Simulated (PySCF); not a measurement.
# MBr cations for M along the halogens

PBE with double-zeta basis sets in PySCF, for the lowest determinant that a PBE0 search found; no spin–orbit coupling. De refers to high-spin ground-configuration atoms (the charge goes to the atom of lower measured ionisation energy or higher electron affinity, which is not always the lowest computed limit). A positive dipole points towards Br; it is taken about the centre of mass and depends on that origin.

```
 M                       basis  charged atom  state (unpaired electrons)  Re (Å)  ωe (cm⁻¹)  De (eV)  μ (D)
 F  aug-cc-pVDZ-PP/aug-cc-pVDZ           Br+               doublet (π ↑)   1.734        742     3.23   1.34
Cl      cc-pVDZ-PP/cc-pV(D+d)Z           Br+               doublet (π ↑)   2.090        475     3.58  -0.54
 I                    def2-SVP            I+               doublet (π ↑)   2.440        286     3.09  -0.58
At                    def2-SVP           At+               doublet (π ↑)   2.543        252      n/a  -0.25
```

The shortest bond is that of BrF⁺ (1.734 Å), the longest that of AtBr⁺ (2.543 Å).

The rows differ in basis set, which adds steps of its own.

Down a group the atoms grow and get heavier, so bonds lengthen and wavenumbers fall; this series shows no clear exception.

These are scalar-relativistic numbers at best; spin–orbit coupling would shift them, the dissociation energy most. For an ion De counts to the pair picked by the measured ionisation energies or electron affinities, which need not be the lowest pair at this level. Counting both spins, an empty level lies below a filled one in some of these solutions, because spin and occupation are held. States were picked by a PBE0 search and need not be the measured ground states.
